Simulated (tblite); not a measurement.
C₂H₆BF₃O, charge +1, doublet, at the geometry of the source list (a state made from the parent by changing its charge; the spin is typed, not shown lowest); GFN1-xTB in tblite 0.6.0.

Here is a job for tblite.
```
$ tblite run mol.xyz --method gfn1 --charge 1 --spin 1 --json tblite.json --no-restart

# file mol.xyz
13

B     -0.84490000    -0.56930000     1.19510000
F     -0.12640000     0.22900000     2.01150000
F     -0.59430000    -1.87640000     1.32960000
F     -2.13210000    -0.22540000     1.07980000
C      1.11390000    -0.68050000    -0.54940000
O     -0.21590000    -0.20410000    -0.36920000
C     -0.34680000     1.18180000    -0.66980000
H      1.80810000    -0.16810000     0.12210000
H      1.10740000    -1.74470000    -0.32300000
H      1.40880000    -0.52090000    -1.58830000
H     -0.10490000     1.34040000    -1.72240000
H      0.31000000     1.78400000    -0.03640000
H     -1.38290000     1.45430000    -0.47960000
```

Output, abridged:

```
xTB calculator
 | screened Coulomb repulsion
 | Coulomb electrostatics
 |  * isotropic Klopman-Ohno-Mataga-Nishimoto electrostatics
 |  * onsite third-order electrostatics
 | DFT-D3(BJ) dispersion correction

halogen bonding energy    0.0000000000000E+00 Eh
repulsion energy          1.6013160927805E-01 Eh
dispersion energy        -3.9345607064734E-03 Eh
number of electrons       4.3000000000000E+01 e
integral cutoff           2.1261634374110E+01 bohr

------------------------------------------------------------
  cycle        total energy    energy error   density error
------------------------------------------------------------
      1     -28.16590803695  -2.8322105E+01   5.6250038E-01
      2     -28.44534935878  -2.7944132E-01   3.1891818E-01
      3     -28.46931826916  -2.3968910E-02   1.8380816E-01
      4     -28.47474137864  -5.4231095E-03   1.1327916E-01
      5     -28.50577584445  -3.1034466E-02   6.7342662E-02
      6     -28.42067619084   8.5099654E-02   1.2190543E-01
      7     -28.51110529613  -9.0429105E-02   4.4440013E-02
      8     -28.51644169388  -5.3363977E-03   3.5750253E-02
      9     -28.51513217504   1.3095188E-03   3.5080008E-02
     10     -28.51735994623  -2.2277712E-03   2.9513311E-02
     11     -28.52205431078  -4.6943645E-03   1.4166348E-02
     12     -28.52159484670   4.5946408E-04   1.4360564E-02
     13     -28.52067552342   9.1932329E-04   1.7621006E-02
     14     -28.52299454386  -2.3190204E-03   4.1499467E-03
     15     -28.52309318561  -9.8641752E-05   2.2666355E-03
     16     -28.52312433839  -3.1152779E-05   5.7076434E-04
     17     -28.52312562945  -1.2910648E-06   3.7059611E-04
     18     -28.52312648165  -8.5219711E-07   1.5212752E-04
     19     -28.52312659431  -1.1266058E-07   8.6438088E-05
     20     -28.52312665013  -5.5822753E-08   1.6744859E-05
------------------------------------------------------------

electronic energy        -2.8679323698705E+01 Eh
total energy             -2.8523126650133E+01 Eh

Post processing:
 | Mayer-Wiberg bond orders

[Info] JSON dump of results written to 'tblite.json'
```
